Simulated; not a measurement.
Input (RPA@PBE/def2-TZVPP):

Input:
```yaml
crystal:
  periodic: [false, false, false]
  atoms:
    - {symbol: Na, position_ang: [-0.63922233, -0.48601573, -0.51518672]}
    - {symbol: O, position_ang: [0.71161054, 0.53681843, 0.57326082]}
    - {symbol: H, position_ang: [1.33856133, 1.05162562, 1.08096734]}
basis:
  gaussian:
    orbitals: def2-TZVPP
hamiltonian:
  xc: pbe
total_charge: -1
magnetization: {spin_polarized: true, initial_magnetization: 1}
correlation: {method: rpa, electrons: outside_noble_gas}
```

End of the output:

```
WARN dft: RAYON_NUM_THREADS=1 ignored (pool sized by the plan → 1); use --threads N
Functional definition: PBE
integrals: 0.03 GiB planned
569 factors; integrals over basis functions are off by at most 7.3e-4 eV
mean field: 0.18 GiB planned
mean field evaluation 1: about -6436.3451 eV, gradient 8.0e1 eV
mean field evaluation 2: about -6436.3291 eV, gradient 8.0e1 eV
mean field evaluation 4: about -6458.4659 eV, gradient 5.6e1 eV
mean field evaluation 8: about -6475.7929 eV, gradient 4.4e-1 eV
mean field evaluation 16: about -6475.7882 eV, gradient 2.6e-4 eV
mean field evaluation 32: about -6455.7177 eV, gradient 5.9e1 eV
mean field evaluation 64: about -6468.0947 eV, gradient 1.0e1 eV
mean field evaluation 96: about -6474.2655 eV, gradient 4.4e-1 eV
mean field -6475.78824027 eV, -237.9808283830 hartree, gradient 8.1e-6 eV, S^2 0.750907; 2 other end points of the search recorded, 0 dependent functions left out
6 core orbitals not correlated
reference -6457.84081089 eV, -237.3212725185 hartree; 5, 4 occupied and 66, 67 virtual orbitals, 569 factors
Total energy: -6469.21280737 eV, -237.7391856809 hartree
```
